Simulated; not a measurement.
Reactions of Cl$_{2}$HISi, SMILES `Cl[SiH](Cl)I`.

Calculated with an electronic-structure code (gas phase, PBE0-D4/def2-TZVP geometries, no zero-point term in ΔE). CCSD(T)/CBS adds triple-zeta CCSD(T) − MP2 to the extrapolated MP2 energy (def2 sets, frozen cores). This one scheme is used for every species, atoms too. Functionals use def2-TZVPP. No spin–orbit coupling; open shells (•) take unrestricted orbitals. Spin–orbit coupling would lower the free atoms: a little for Cl. def2 core potentials past Kr. Bonds to Ge, I are less sure, by a few kJ/mol each and by 10 to 20 or more in all where they break to atoms, as the def2 sets lack core-valence functions. Scalar relativity is left out up to krypton. Each species was taken in one conformer, which may not be the lowest.

```
                                                                     reaction  ωB97M-V (eV)  PBE0-D4 (eV)  ωB97X-V (eV)  r2SCAN-D4 (eV)  CCSD(T)/CBS(def2) (eV)
            `Cl[SiH](Cl)I` + `C[Si](F)(F)I` → `Cl[Si](Cl)(I)I` + `C[SiH](F)F`          0.12          0.10          0.13            0.14                    0.08
              `Cl[SiH](Cl)I` + `F[SiH](F)Cl` → `F[Si](F)(Cl)[SiH](Cl)Cl` + HI          1.01          0.91          0.94            0.96                    1.04
                                  `Cl[SiH](Cl)I` + Cl• → `Cl[Si](Cl)I`• + HCl         -0.58         -0.73         -0.53           -0.79                   -0.56
`Cl[SiH](Cl)I` + `C=C[SiH2][S][AlH2]` → `C=C[SiH2]S[SiH](Cl)Cl` + `[AlH2][I]`         -0.26         -0.25         -0.26           -0.24                   -0.23
                  `Cl[SiH](Cl)I` + `[OH][GeH3]` → `Cl[SiH](Cl)[O][GeH3]` + HI         -0.59         -0.47         -0.60           -0.55                   -0.55
                                   `Cl[SiH](Cl)I` + H₂O → `O[SiH](Cl)Cl` + HI         -0.36         -0.24         -0.37           -0.35                   -0.26
```

Largest T1 diagnostic: 0.012, for `C=C[SiH2][S][AlH2]`.

Wall-clock times of runs on species here (2 to 9 atoms): B97M-V/def2-TZVPP single point (14 runs), 0.55 to 14 s each on 2 to 4 threads, plus one NVIDIA H100 GPU for one of the runs; PBE0-D4/def2-TZVP vibrational analysis (12 runs), 0.8 s to 2.5 min each on 2 to 4 threads. They ran on various AMD EPYC, Arm Neoverse and Intel Xeon processors (where recorded). Some hosts and some GPUs were shared, so the times are rough. The program was a development build.
